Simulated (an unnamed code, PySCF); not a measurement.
This unnamed-code input computes a SVWN5/def2-TZVPD energy:

Unnamed-code input:
```yaml
crystal:
  periodic: [false, false, false]
  atoms:
    - {symbol: C, position_ang: [1.59951538, 0.15149275, -0.15366794]}
    - {symbol: C, position_ang: [0.25502399, 0.08284761, 0.01213456]}
    - {symbol: C, position_ang: [-0.90220123, 0.56822586, 0.49468196]}
    - {symbol: C, position_ang: [-0.99828104, -0.69723888, -0.28027633]}
    - {symbol: H, position_ang: [2.13384734, -0.60624271, -0.70954776]}
    - {symbol: H, position_ang: [2.16889767, 0.96951352, 0.26855711]}
    - {symbol: H, position_ang: [-1.43781327, 1.31903454, 1.04643692]}
    - {symbol: H, position_ang: [-1.17571018, -1.63546410, 0.24500137]}
    - {symbol: H, position_ang: [-1.41356413, -0.67880528, -1.28768116]}
basis:
  gaussian:
    orbitals: def2-TZVPD
hamiltonian:
  xc: {name: SVWN5}
magnetization: {spin_polarized: true, initial_magnetization: 1}
output: {forces: true}
```

Write an input for the same energy in PySCF and say what it gives.


```python
from pyscf import gto, scf, dft

mol = gto.M(
    atom='''
    C     1.59951538    0.15149275   -0.15366794
    C     0.25502399    0.08284761    0.01213456
    C    -0.90220123    0.56822586    0.49468196
    C    -0.99828104   -0.69723888   -0.28027633
    H     2.13384734   -0.60624271   -0.70954776
    H     2.16889767    0.96951352    0.26855711
    H    -1.43781327    1.31903454    1.04643692
    H    -1.17571018   -1.63546410    0.24500137
    H    -1.41356413   -0.67880528   -1.28768116
    ''',
    basis='def2-tzvpd',
    charge=0,
    spin=1,
    verbose=4,
)

mf = dft.UKS(mol, xc='svwn').density_fit(auxbasis='def2-universal-jkfit')
mf.grids.level = 3
mf.conv_tol = 1e-9
mf.max_cycle = 100
mf.max_memory = 1500
mf.kernel()
if not mf.converged:
    mf = mf.newton()
    mf.kernel(mf.make_rdm1())
for _ in range(2):
    mo, _, stable, _ = mf.stability(return_status=True)
    if stable:
        break
    mf.kernel(mf.make_rdm1(mo, mf.mo_occ))
mf.analyze()
```
It gives -153.89812 Eh, and the unnamed code -153.89804 Eh, a difference of 0.08 mEh, from the treatment of integrals and grids.

It need not be the lowest isomer of its formula.
